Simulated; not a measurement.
Species: the barium ion Ba3+. Configuration: [Kr] 4d9 5s2 5p5 5d1 (not the ground configuration). All-electron calculation, Dirac Kohn-Sham, HCTH/407, spin-unpolarised, spherical densities, finite nucleus; open shells are shared between the two j in proportion to 2j + 1; Fermi nuclear charge, rms radius 4.8378 fm. Program: a radial shooting solver on a logarithmic mesh with Libxc functionals.

Spin-orbit splittings of the eigenvalues, e(l+1/2) - e(l-1/2), with zeta = 2 splitting/(2l+1) and mean radii in bohr:

shell  occ.  splitting (eV)  zeta (eV)  <r> j=l-1/2  <r> j=l+1/2
2p        6           381.7      254.5      0.09192      0.09791
3p        6           74.00      49.33       0.2812       0.2931
3d       10           15.83      6.330       0.2638       0.2675
4p        6           15.73      10.49       0.6904       0.7166
4d        9           2.741      1.096       0.7778       0.7870
5p        5           2.578      1.719        1.714        1.779
5d        1          0.3028     0.1211        2.342        2.368

Cost: the calculation behind this took 0.21 s (wall time) on one thread (processor not recorded).
